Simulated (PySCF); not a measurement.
SZn (SMILES [S]=[Zn]), singlet, at a GFN2-xTB geometry (such geometries of metal compounds can be far from the true shape); PySCF with HF/def2-SVPD, IEF-PCM(water).

Starting point, a job that works:

The PySCF input:
```python
from pyscf import gto, scf, solvent

mol = gto.Mole()
mol.atom = '''
    Zn   -0.00000000   -0.00000000   -0.71518295
    S     0.00000000    0.00000000    1.34096803
'''
mol.basis = 'def2-svpd'
mol.verbose = 4
mol.build()

mf = scf.RHF(mol)
mf = mf.PCM()
mf.with_solvent.method = 'IEF-PCM'
mf.with_solvent.eps = 78.3553
mf.kernel()
```

It converges to -2175.02765 Eh.

Edit:
```diff
 mf.with_solvent.method = 'IEF-PCM'
-mf.with_solvent.eps = 78.3553
+mf.with_solvent.eps = 'water'
 mf.kernel()
```

Q: What happens when this is run?

A: Eps was given the solvent's name. The program stops before any SCF cycle: `TypeError: unsupported operand type(s) for -: 'str' and 'float'`.

Edit:
```diff
 mf.with_solvent.method = 'IEF-PCM'
-mf.with_solvent.eps = 78.3553
+mf.with_solvent.eps = 1.78
 mf.kernel()
```

Q: What does the program do after this edit?

A: The optical dielectric constant of water was typed for the static one. The run ends without an error, but with the wrong result: -2174.95713 Eh against -2175.02765 Eh for the correct input (44.25 kcal/mol).
